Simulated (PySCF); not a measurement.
Work out the structure from these simulated measurements.

Elements present: Ge, H and P. Monoisotopic mass: 109.9341 u.

- Polarisability: 62.7 au [PBE0/def2-SVPD]
- Valence photoelectron: vertical ionisation energy: 9.69 eV [ΔSCF PBE0/def2-SVPD]
- XPS: P2p3/2 136.5, P1s 2150.0 eV [ΔSCF SCAN, pcX-2 on the ionised atom, pcseg-1 elsewhere, spin-free X2C, 2p3/2 from a spin–orbit splitting computed afterwards within the 2p shell]
- 1H NMR: chemical shifts (computed TMS as zero) by class: 4.09 (3 H), 1.75 (2 H) ppm [GIAO B97-2/pcSseg-2]
- Triplet: lowest triplet excitation (Tamm–Dancoff): 5.29 eV [TDA PBE0/def2-SVPD]
- UV, first state: lowest singlet excitation: 6.41 eV (193 nm, f = 0.064) [TDDFT PBE0/def2-SVPD]
- Rotational structure: rotational constants A, B, C: 48.992, 3.778, 3.768 GHz [PBE0-D3(BJ)/def2-SVP]
- Dipole: 0.69 D [PBE0/def2-SVPD]
- NMR, other nuclei: isotropic shieldings of nuclei other than C and H, by class: 588 (1 P), 1571 (1 Ge) ppm [GIAO B97-2/pcSseg-2]

Gas-phase values; electronic properties from PySCF, density fitting. Levels stand in brackets. Isolated species at its PBE0-D3(BJ)/def2-SVP geometry, gas phase. Relativistic effects, spin–orbit coupling among them, are left out (core-ionisation runs apart) although an element past zinc is present. NMR classes are plain means over equivalent atoms (diastereotopic ones count apart unless rotation or inversion swaps them), as if these changed places fast.

Q: Which formula fits the mass and the elements?

A: GeH5P (calculated 109.9341). No other formula that holds each of these elements comes within 0.0003 u with a fitting electron parity and a possible valence count.

Q: Propose a structure and show how it fits.

A: Hydrogen classes from least to most shielded: 3 H on a germanium bonded to P and 3 H (4.09 ppm), 2 H on a three-coordinate phosphorus (1.75 ppm). The other shieldings belong to: 588 ppm, three-coordinate phosphorus; 1571 ppm, germanium bonded to P and 3 H. The core levels belong to: P2p3/2 136.5 eV, three-coordinate phosphorus; P1s 2150.0 eV, three-coordinate phosphorus. No core level of Ge was computed. The first electron is taken from the HOMO, whose largest Löwdin shares are 0.64 on the three-coordinate phosphorus, 0.15 on the germanium bonded to P and 3 H and 0.07 on each of 2 atoms of one kind (P–H hydrogen). The optimised geometry has point group Cs and is an asymmetric top. Structure: GeH3PH2, `[PH2][GeH3]`. NMR values of atoms bound to Ge lack the spin–orbit term that these neighbours bring.

Time and hardware: 4 timed runs behind this (inputs of 7 atoms) needed 3.5 to 7.8 s of wall time each, on one thread of Arm Neoverse V2. Of these: PBE0-D3(BJ)/def2-SVP geometry optimisation, 7.1 s; TDDFT PBE0/def2-SVPD, 7.6 s; B97-2/pcSseg-2 NMR shielding, 7.8 s. This isn't a like-for-like benchmark. The hosts were shared with other jobs, which can slow a run.
